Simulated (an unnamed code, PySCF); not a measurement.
Ga(H)(OH)2(PH3) (GaH₆O₂P), SMILES P.[GaH]([OH])[OH] (of its parts, which are bonded in the computed structure), neutral, multiplicity 1. Atoms are numbered in the order given.

```xyz
10

Ga     0.4064     0.5800     0.1822
H      1.9491     0.6983    -0.0199
O     -0.4104     0.5869     1.7892
H      0.1937     0.5885     2.5372
O     -0.7331     1.0896    -1.1273
H     -1.5884     1.3455    -0.7659
P     -0.2134    -1.8330    -0.7061
H     -0.0853    -1.9192    -2.1150
H     -1.6201    -1.9852    -0.6261
H      0.1458    -3.1745    -0.3926
```

The structure is a stationary point at PBE0-D3(BJ)/def2-SVP. The structure was generated by enumeration; whether it is a known compound was not checked. One conformer was computed; it need not be the lowest.

Two levels are set side by side: PBE-D3(BJ)/def2-SVP (unnamed code) and PBE0-D3(BJ)/def2-SVP (unnamed code). Each level has its own optimised geometry; the coordinates shown are those of the second. Frequencies come from the Hessian of PySCF at each geometry. Differences are taken from unrounded values.

```csv
quantity,PBE0-D3(BJ)
mean bond length (Å),1.556
bond Ga1–O3 (Å),1.803
bond Ga1–O5 (Å),1.809
bond Ga1–P7 (Å),2.645
bond Ga1–H2 (Å),1.560
bond O3–H4 (Å),0.961
bond O5–H6 (Å),0.963
bond P7–H8 (Å),1.417
bond P7–H9 (Å),1.417
bond P7–H10 (Å),1.424
highest harmonic wavenumber (cm⁻¹),3927
mean harmonic wavenumber (cm⁻¹),1104
zero-point energy (kcal/mol),37.90
```

Problem. What does PBE-D3(BJ) give, and how far is it from PBE0-D3(BJ)? (Estimate from the structure and the level; the computed values follow.)

Solution. 
```json
[
 {"quantity": "mean bond length (Å)", "PBE-D3(BJ)": "1.572", "PBE-D3(BJ) minus PBE0-D3(BJ)": "0.017"},
 {"quantity": "bond Ga1–O3 (Å)", "PBE-D3(BJ)": "1.821", "PBE-D3(BJ) minus PBE0-D3(BJ)": "0.018"},
 {"quantity": "bond Ga1–O5 (Å)", "PBE-D3(BJ)": "1.830", "PBE-D3(BJ) minus PBE0-D3(BJ)": "0.021"},
 {"quantity": "bond Ga1–P7 (Å)", "PBE-D3(BJ)": "2.682", "PBE-D3(BJ) minus PBE0-D3(BJ)": "0.037"},
 {"quantity": "bond Ga1–H2 (Å)", "PBE-D3(BJ)": "1.569", "PBE-D3(BJ) minus PBE0-D3(BJ)": "0.008"},
 {"quantity": "bond O3–H4 (Å)", "PBE-D3(BJ)": "0.974", "PBE-D3(BJ) minus PBE0-D3(BJ)": "0.012"},
 {"quantity": "bond O5–H6 (Å)", "PBE-D3(BJ)": "0.976", "PBE-D3(BJ) minus PBE0-D3(BJ)": "0.012"},
 {"quantity": "bond P7–H8 (Å)", "PBE-D3(BJ)": "1.429", "PBE-D3(BJ) minus PBE0-D3(BJ)": "0.012"},
 {"quantity": "bond P7–H9 (Å)", "PBE-D3(BJ)": "1.429", "PBE-D3(BJ) minus PBE0-D3(BJ)": "0.012"},
 {"quantity": "bond P7–H10 (Å)", "PBE-D3(BJ)": "1.440", "PBE-D3(BJ) minus PBE0-D3(BJ)": "0.016"},
 {"quantity": "highest harmonic wavenumber (cm⁻¹)", "PBE-D3(BJ)": "3745", "PBE-D3(BJ) minus PBE0-D3(BJ)": "-182"},
 {"quantity": "mean harmonic wavenumber (cm⁻¹)", "PBE-D3(BJ)": "1063", "PBE-D3(BJ) minus PBE0-D3(BJ)": "-42"},
 {"quantity": "zero-point energy (kcal/mol)", "PBE-D3(BJ)": "36.46", "PBE-D3(BJ) minus PBE0-D3(BJ)": "-1.44"}
]
```

GGA bonds tend to be longer and softer than those of functionals with exact exchange. Differences between two approximate levels are no errors against the true value.
